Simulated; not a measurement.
Energy profile

The step: SiN₂H₆ ([NH2][SiH2][NH2]) + CH₅N ([CH3][NH2]) → CH₈N₂Si ([CH3][NH][SiH2][NH2]) + NH₃; bonds formed: Si1–N7, N2–H6; bonds broken: Si1–N2, H6–N7 (atoms numbered as in the saddle structure below).

Si1  (-0.468, 0.522, -0.528)
N2  (0.353, -1.171, -1.237)
H3  (-1.787, -0.191, -0.540)
H4  (-0.901, 1.766, 0.254)
N5  (0.287, 1.434, -1.772)
H6  (0.660, -1.080, 0.073)
N7  (0.501, -0.197, 0.929)
C8  (-0.243, -0.423, 2.159)
H9  (-0.302, -1.866, -1.569)
H10  (1.151, -1.153, -1.859)
H11  (0.595, 1.044, -2.646)
H12  (0.163, 2.432, -1.801)
H13  (1.338, 0.350, 1.104)
H14  (-0.717, 0.499, 2.512)
H15  (-1.032, -1.153, 1.972)
H16  (0.403, -0.813, 2.949)
(Å)

Electronic energies by CCSD(T) at an estimated basis limit (MP2 extrapolated from triple and quadruple zeta, plus CCSD(T) − MP2 in triple zeta), on PBE0-D4/def2-TZVP structures; CH11N3Si, closed shell; no counterpoise correction. Basis: def2-TZVPP and def2-QZVPP; cores frozen in the correlated methods. Extrapolation: Hartree–Fock as exp(−7.88 √X), correlation as X^−2.97.

**Question.** Give the profile in kcal/mol, counted from the separated reactants. (An estimate is asked for; the value comes from the calculation.)

**Answer.** By the calculation:
| point | kcal/mol |
| --- | --- |
| separated: SiN2H6 (linked as [NH2][SiH2][NH2]; Si1, N2, H3, H4, N5, H9, H10, H11, H12; singlet) + CH5N (linked as [CH3][NH2]; H6, N7, C8, H13, H14, H15, H16; singlet) | 0.00 |
| start structure | -4.90 |
| saddle | 24.65 |
| end structure | -5.66 |
| separated: CH8N2Si (linked as [CH3][NH][SiH2][NH2]; Si1, H3, H4, N5, N7, C8, H11, H12, H13, H14, H15, H16; singlet) + NH3 (N2, H6, H9, H10; singlet) | -0.49 |

No T1 diagnostic of these runs exceeds 0.010.

For scale, one of the runs: CCSD(T)/def2-TZVPP, 320 basis functions, launched by `dft run in.yaml --threads 8 --pin off --events-out ev --progress --plain --max-ram 19148MiB`. The run took 4.5 min on 8 CPU threads of an Arm Neoverse V2 (shared host), with 13 GiB of host memory at its peak.
